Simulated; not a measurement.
Input (RI-MP2/def2-QZVPPD): A basis named .json is the Basis Set Exchange file of that set.

Input:
```yaml
crystal:
  periodic: [false, false, false]
  atoms:
    - {symbol: B, position_ang: [-0.63828070, 0.19445736, 0.00069969]}
    - {symbol: N, position_ang: [0.63078365, -0.32099861, -0.00354644]}
    - {symbol: H, position_ang: [-1.61807449, -0.55359993, -0.02141969]}
    - {symbol: H, position_ang: [-0.93312821, 1.40011256, 0.02575142]}
    - {symbol: H, position_ang: [1.32712062, 0.42819083, 0.01699493]}
basis:
  gaussian:
    orbitals: def2-QZVPPD.json
    fitting: {mean_field: def2-universal-jkfit, correlation: def2-QZVPPD-RIFIT.json}
total_charge: -1
magnetization: {spin_polarized: false}
correlation: {method: mp2, electrons: outside_noble_gas}
```

End of the output:

```
WARN dft: RAYON_NUM_THREADS=1 ignored (pool sized by the plan → 1); use --threads N
Functional definition: HF
integrals: 0.14 GiB planned
206 factors; integrals over basis functions are off by at most 2.1e0 eV
mean field: 0.36 GiB planned
mean field evaluation 1: about -2200.3432 eV, gradient 1.7e1 eV
mean field evaluation 2: about -2201.2065 eV, gradient 7.3e0 eV
mean field evaluation 4: about -2201.3653 eV, gradient 6.0e-1 eV
mean field evaluation 8: about -2201.3678 eV, gradient 1.1e-6 eV
mean field -2201.36784295 eV, -80.8987760878 hartree, gradient 1.1e-6 eV, S^2 0.000000; 0 other end points of the search recorded, 0 dependent functions left out
2 core orbitals not correlated
509 factors; their error is unknown
reference -2201.36784295 eV, -80.8987760878 hartree; 6, 6 occupied and 217, 217 virtual orbitals, 509 factors
second order -10.01642711 eV of doubles, -0.00000000 eV of singles
Total energy: -2211.38427006 eV, -81.2668729946 hartree
```
